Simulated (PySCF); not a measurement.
## Exercise with solution: oscillator strength and radiative lifetime

In(H)2(OH)(NH3) (H6InNO), SMILES N.[OH][InH2] (of its parts, which are bonded in the computed structure), neutral, multiplicity 1.

The structure is a stationary point at PBE0-D3(BJ)/def2-SVP. The def2 effective core potentials stand for the cores of In; spin–orbit coupling is left out.

TDA-LC-ωPBE/def2-SVPD run with PySCF puts the first singlet state with f over 0.02 at 6.44 eV (vertical), with the transition dipole (0.278, -0.284, 0.077) in atomic units.

Problem. Find the oscillator strength, the wavelength and the radiative lifetime that this transition would have in vacuum if emission retraced absorption.

Solution. 
|μ|² = 0.1639 au, so |μ| = 1.03 D. ΔE = 6.44/27.211 = 0.2367 hartree. f = (2/3) ΔE |μ|² = 0.026 (the program prints 0.026).
λ = 1239.84/6.44 = 193 nm; ν = 51942 cm⁻¹.
Einstein's coefficient A = 0.6670 ν² f s⁻¹ (ν in cm⁻¹) = 4.7e7 s⁻¹, so τ = 1/A = 21 ns. This state is S1. The figure is the radiative limit of this one transition; relaxation, internal conversion, crossing to triplets and a medium change what is measured.
